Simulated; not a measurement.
`[CH3][GeH2][SiH2]Cl` + `[SiH3][CH2][AlH][Cl]` → `[CH3][GeH2][AlH][Cl]` + `[SiH3]C[SiH2]Cl`  (redistribution)

Computed with an electronic-structure code on PBE0-D4/def2-TZVP structures; ΔE is electronic, products minus reactants. CCSD(T)/CBS is the MP2 limit (def2-TZVPP, def2-QZVPP) plus CCSD(T) − MP2 in def2-TZVPP, frozen cores. DFT in def2-TZVPP. For Ge outer-core shells are correlated without core-valence functions, which leaves a few kJ/mol of doubt a bond. Scalar relativity is left out up to krypton. One conformer a species, not always the lowest.

```json
{"level": "PBE-D4", "ΔE (kJ/mol)": "-5.1", "difference from CCSD(T)/CBS": "1.4"}
{"level": "r2SCAN-D4", "ΔE (kJ/mol)": "-4.4", "difference from CCSD(T)/CBS": "2.1"}
{"level": "PBE0-D4", "ΔE (kJ/mol)": "-6.0", "difference from CCSD(T)/CBS": "0.5"}
{"level": "ωB97X-V", "ΔE (kJ/mol)": "-5.8", "difference from CCSD(T)/CBS": "0.7"}
{"level": "B2PLYP", "ΔE (kJ/mol)": "-6.3", "difference from CCSD(T)/CBS": "0.2"}
{"level": "r2SCAN", "ΔE (kJ/mol)": "-4.6", "difference from CCSD(T)/CBS": "1.9"}
{"level": "CCSD/def2-TZVPP", "ΔE (kJ/mol)": "-7.8", "difference from CCSD(T)/CBS": "-1.3"}
{"level": "SCS-MP2/def2-QZVPP", "ΔE (kJ/mol)": "-6.6", "difference from CCSD(T)/CBS": "-0.1"}
{"level": "MP2/CBS(def2)", "ΔE (kJ/mol)": "-5.3", "difference from CCSD(T)/CBS": "1.2"}
{"level": "CCSD/CBS(def2)", "ΔE (kJ/mol)": "-7.1", "difference from CCSD(T)/CBS": "-0.6"}
{"level": "CCSD(T)/CBS", "ΔE (kJ/mol)": "-6.5", "difference from CCSD(T)/CBS": "0"}
```

Largest T1 diagnostic among the species: 0.011.

In def2-TZVPP, CCSD(T) changes the Hartree–Fock value by +3.0 kJ/mol (the triples alone add +0.6 kJ/mol) and MP2 changes it by +4.2 kJ/mol.

CCSD(T)/CBS has its own doubt, a few kJ/mol and more with outer-core shells, so smaller differences from it don't rank the levels.

Wall-clock times of runs on species here (10 to 11 atoms): PBE-D4/def2-TZVPP single point (4 runs), 2.9 to 7 s each; PBE0-D4/def2-TZVPP single point (4 runs), 4.2 to 8.5 s each; wB97X-V/def2-TZVPP single point (4 runs), 9.5 to 20 s each; MP2/def2-QZVPP single point (4 runs), 27 to 47 s each; CCSD(T)/def2-TZVPP single point (4 runs), 99 s to 6.2 min each; PBE0-D4/def2-TZVP vibrational analysis (2 runs), 3.5 to 5.2 min each. They ran on 2 to 4 threads of Arm Neoverse V1 or Intel Xeon Platinum 8259CL (where recorded). Some hosts were shared, and the program was a development build.
